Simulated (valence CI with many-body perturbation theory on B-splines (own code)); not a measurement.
## Hyperfine factors and g values of Mc66+

Calculated by relativistic CI+MBPT: three valence electrons over a frozen Dirac-Fock core [Kr] 4d10, radial functions for each j: 7 s, 7 p, 7 d, 7 f, 4 g, 2 h, with the one-electron correlation potential Σ1 (screened to all orders), the two-electron term Σ2, the three-electron term Σ3, Breit, model QED; selected single and double excitations, second order for the rest, scaled by the run's own slope (own B-spline code, finite nucleus).

No measured spectrum was set against this ion. As an estimate, large intervals hold to a few tenths of a per cent, small ones and those within an open d or f shell to about a per cent. The list stops below the first excitations out of the core. Only levels of the ground parity were solved; by the run's estimate the other parity begins above the list, which can be wrong where configurations are misplaced. The start configuration was taken from a lighter ion of the sequence.

A/g_I is the dipole constant over the nuclear g factor μ/I (μ in nuclear magnetons, uniformly magnetised nucleus), B/Q the quadrupole constant per barn. Both hold the static response of the core; the bare values leave it out. Large factors of s and p1/2 electrons are usually good to 5 to 10 %; those of open d and f shells near neutrality can be off by tens of per cent, and small factors of p3/2, d and f electrons come from cancelling terms and can be off by a factor of two or in sign, in half-filled shells by more. B is blank for J = 1/2, where it vanishes, and for nearly pure S terms. Energies count from the lowest level.

Levels are named by their leading jj configuration (3d3/2^4 stands for four electrons in 3d with j = 3/2), which in mixed levels can hold well under half, so a name can repeat and another be missing. Letters in brackets count levels of one name in rising energy.

```csv
Level,E (eV),g,A/g_I (MHz),A/g_I bare,B/Q (MHz/b),B/Q bare
(4f5/2^3) J=9/2,0.00,0.823,33100,32900,2270,2050
(4f5/2^3) J=3/2,10.73,0.818,33200,33000,-1200,-1070
(4f5/2^3) J=5/2,17.83,0.818,33200,32900,1380,1260
(4f5/2^2 4f7/2) J=11/2 [a],49.21,0.975,24600,25300,11000,9510
(4f5/2^2 4f7/2) J=9/2 [a],54.43,0.981,24700,25600,-10300,-9250
(4f5/2^2 4f7/2) J=13/2,58.58,0.983,24500,25400,41400,36400
(4f5/2^2 4f7/2) J=5/2 [a],58.84,1.001,22900,23700,-22700,-20200
(4f5/2^2 4f7/2) J=7/2 [a],59.24,0.975,24900,25800,-26000,-23100
(4f5/2^2 4f7/2) J=3/2 [a],59.28,1.220,11500,13800,-14000,-12800
(4f5/2^2 4f7/2) J=15/2,63.24,0.995,24100,25200,70100,61600
(4f5/2^2 4f7/2) J=7/2 [b],64.55,1.063,19300,20500,10500,8830
(4f5/2^2 4f7/2) J=5/2 [b],67.12,1.065,19900,21300,26800,24000
(4f5/2^2 4f7/2) J=1/2,67.20,0.204,71700,68800,,
(4f5/2^2 4f7/2) J=3/2 [b],67.29,1.025,22600,23900,8580,7840
(4f5/2^2 4f7/2) J=11/2 [b],67.50,1.023,22100,23200,27100,23200
(4f5/2^2 4f7/2) J=9/2 [b],72.25,1.041,21000,22200,31800,27800
(4f5/2^2 4f7/2) J=7/2 [c],89.24,1.159,15000,17000,67400,59400
(4f5/2 4f7/2^2) J=13/2 [a],102.24,1.058,19500,20600,23000,20000
(4f5/2 4f7/2^2) J=9/2 [a],108.08,1.062,20000,21400,-16600,-14400
(4f5/2 4f7/2^2) J=15/2,109.46,1.068,19400,20800,47200,41200
(4f5/2 4f7/2^2) J=11/2 [a],109.61,1.097,17300,18700,3200,2220
(4f5/2 4f7/2^2) J=7/2 [a],110.09,1.073,18700,19900,-25400,-22500
(4f5/2 4f7/2^2) J=3/2 [a],111.66,1.296,5340,7680,-4620,-3840
(4f5/2 4f7/2^2) J=9/2 [b],114.85,1.115,16000,17300,15500,13400
(4f5/2 4f7/2^2) J=5/2 [a],114.91,1.160,14100,15900,-28000,-24900
(4f5/2 4f7/2^2) J=1/2,117.60,0.434,56200,54000,,
(4f5/2 4f7/2^2) J=11/2 [b],117.75,1.066,19900,21300,8990,7850
(4f5/2 4f7/2^2) J=13/2 [b],118.09,1.041,21000,22200,33700,30000
(4f5/2 4f7/2^2) J=17/2,119.20,1.047,20500,21700,88600,78100
(4f5/2 4f7/2^2) J=3/2 [b],120.72,0.993,23800,24700,22400,19500
(4f5/2 4f7/2^2) J=5/2 [b],122.45,0.957,26600,27500,-2120,-1510
(4f5/2 4f7/2^2) J=7/2 [b],124.23,1.225,8440,10100,56400,49600
(4f5/2 4f7/2^2) J=9/2 [c],128.65,1.046,21300,22700,15700,14100
(4f5/2 4f7/2^2) J=7/2 [c],132.89,1.023,23200,24500,18000,15900
(4f5/2 4f7/2^2) J=5/2 [c],146.02,0.927,29000,29900,58700,51700
(4f7/2^3) J=15/2,158.05,1.109,16100,17400,36000,31400
(4f7/2^3) J=9/2,163.32,1.122,15800,17300,-18900,-16400
(4f7/2^3) J=11/2,166.92,1.123,15800,17200,6130,5400
(4f7/2^3) J=3/2,167.88,1.111,16000,17300,-26800,-23300
(4f7/2^3) J=5/2,178.76,1.074,17500,18400,44500,38800
```

Time and hardware: the calculation behind this needed 37 s on one thread of Intel Xeon at 2.3 GHz. The host was shared with other jobs, which can slow a run.
